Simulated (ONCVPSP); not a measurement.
# Building the ONCV potential for phosphorus (PBE, scalar-relativistic).

* Element: phosphorus
* Generator: ONCVPSP 4.0.1
* Type: optimised norm-conserving Vanderbilt (ONCV)
* Functional: PBE
* Relativity: scalar-relativistic
* Frozen core: [Ne]
* Valence charge: 5
* Reference configuration: 3s2 3p3
* Partial waves: 3s: rc 1.36 bohr, ncon 3, nbas 6, qcut 5.6 1/bohr, 3 projectors, debl 3.4 Ha; 3p: rc 1.42 bohr, ncon 4, nbas 8, qcut 6.6 1/bohr, 3 projectors, debl 0.3 Ha; d scattering state at 0.26 Ha: rc 1.46 bohr, ncon 3, nbas 6, qcut 6.6 1/bohr, 1 projector
* Local potential: polynomial inside 1.16 bohr (lpopt 5, dvloc0 6 Ha)
* Core correction: none

All-electron outer shells of the reference configuration (PBE, scalar-relativistic, ld1.x):

```
shell  level (eV)  outermost node (bohr)  outermost maximum (bohr)
   2s     -173.99                   0.14                      0.42
   2p     -124.49                      –                      0.36
   3s      -13.97                   0.65                      1.58
   3p       -5.51                   0.64                      1.83
```

(1) Estimate the cutoffs (Ha) at which the residual kinetic energy of the hardest occupied pseudo-wave falls to 1 and 0.1 mHa per electron.

(2) What does a ghost test show?

(3) Tests: 3s2 3p2; 3s2 3p1; 3s2 3p0; 3s2 3p2.5. Which has the largest error in its energy relative to the reference configuration, and how large is it?

## Answers

(1) 11 Ha and 21 Ha.

(2) Ghosts flagged at negative energy: s at -129.7 eV, p at -148.4 eV; GHOST(+) flagged for p at 111.8 eV. A true bound ghost makes a file unfit for plane-wave use.

(3) 3s2 3p0, with +20 meV (all-electron minus pseudo) on +58.62 eV.

Timing: the ONCVPSP run behind this took 4.4 s of wall time on one thread (processor not recorded).
